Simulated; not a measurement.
Two structures of C₂H₁₀SeSi, closed shell, reached by relaxing down either side of one saddle point (PBE0-D4/def2-TZVP). Energies are electronic, without zero-point energy. Basis: def2-TZVPP and def2-QZVPP; cores frozen in the correlated methods. Filled d shells of the heavier atoms are correlated. The def2 sets are not built for correlating such inner shells, so the correlated values are less sure here. Extrapolation: Hartree–Fock as exp(−7.88 √X), correlation as X^−2.97. First:

```
atom    x (Å)    y (Å)    z (Å)
 Si1  -0.6674  -0.4753  -0.8058
  C2   0.7165  -1.5034  -0.0811
  H3  -1.3180  -1.2178  -1.9236
  H4  -1.7194  -0.2566   0.2332
  C5  -0.0460   1.1783  -1.4194
  H6   0.5081   0.3530   3.5246
 Se7   0.1847   1.5814   2.7910
  H8   1.1948  -0.9687   0.7433
  H9   1.4787  -1.7131  -0.8358
 H10   0.3450  -2.4584   0.2974
 H11   0.6895   1.0427  -2.2164
 H12   0.4340   1.7317  -0.6084
 H13  -0.8624   1.7870  -1.8145
 H14  -0.9379   0.9193   2.1155
```

Second:

Si1  (-1.383, 0.742, -0.271)
C2  (1.545, -1.883, 0.607)
H3  (-1.453, -0.742, -0.322)
H4  (-2.698, 1.283, -0.705)
C5  (-0.002, 1.396, -1.338)
H6  (1.112, -1.086, 1.211)
Se7  (-0.929, 1.420, 1.867)
H8  (2.468, -2.232, 1.069)
H9  (1.761, -1.513, -0.396)
H10  (0.838, -2.710, 0.539)
H11  (-0.156, 1.096, -2.378)
H12  (0.963, 1.005, -1.008)
H13  (0.035, 2.487, -1.300)
H14  (-2.102, 0.736, 2.426)
(Å)

Q: Which bonds change from the first to the second?

A: C₂H₈Si (C[SiH2]C) + H₂Se → CH₆SeSi ([CH3][SiH2][SeH]) + CH₄; bonds formed: Si1–Se7, C2–H6; bonds broken: Si1–C2, H6–Se7.

Q: Give the saddle point's structure and its height above each. (An estimate is asked for; the value comes from the calculation.)

A: By the calculation: 216.0 kJ/mol above the first and 284.7 kJ/mol above the second (CCSD(T) at an estimated basis limit (MP2 extrapolated from triple and quadruple zeta, plus CCSD(T) − MP2 in triple zeta)).
```
14
angstrom
Si -0.6558 -0.0905 -0.4536
C 0.7473 -1.4421 0.4830
H -0.6635 -1.1494 -1.5243
H -2.0184 -0.1808 0.1066
C 0.0507 1.4063 -1.3007
H 0.3829 -0.3267 0.9862
Se -0.1691 1.3500 1.8860
H 1.3250 -1.5118 1.4115
H 1.4396 -1.4527 -0.3574
H 0.0509 -2.2792 0.4505
H 0.0744 1.2568 -2.3833
H 1.0678 1.5958 -0.9498
H -0.5450 2.2857 -1.0516
H -1.0869 0.5385 2.6969
```

T1 diagnostic: at most 0.011.

Labels in which every atom is bracketed show which atoms are joined, not bond orders.

For scale, one of the runs: CCSD(T)/def2-TZVPP, 292 basis functions, launched by `dft run in.yaml --threads 8 --pin off --events-out ev --progress --plain --max-ram 19148MiB`. Time: 4.2 min of wall clock on 8 CPU threads of an Intel Xeon; the host was shared. Peak host memory: 8.8 GiB.
